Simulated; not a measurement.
Question: The mean radii <r> (bohr) of the occupied orbitals of an atom or ion are listed with their occupations. Calculated with a radial shooting solver on a logarithmic mesh with Libxc functionals: non-relativistic Kohn-Sham, PBE, spin-polarised, spherical densities, point nucleus.

| orbital | occ. | <r> |
|---|---|---|
| 1s up | 1 | 0.01621 |
| 1s down | 1 | 0.01621 |
| 2s up | 1 | 0.06537 |

Name the element and its charge. Open shells, if any, are filled with parallel spins first.

Answer: Z = 93, neptunium, charge +90: Np90+ in [He] 2s1. The 1s radius gives Z: for a bare nucleus <r> = 1.5/Z, 0.01613 bohr for Z = 93, and screening makes it slightly larger (0.01621 here). The occupations add up to 3, and the charge is Z minus that.

The run behind this needed 0.04 s on one thread (processor not recorded).
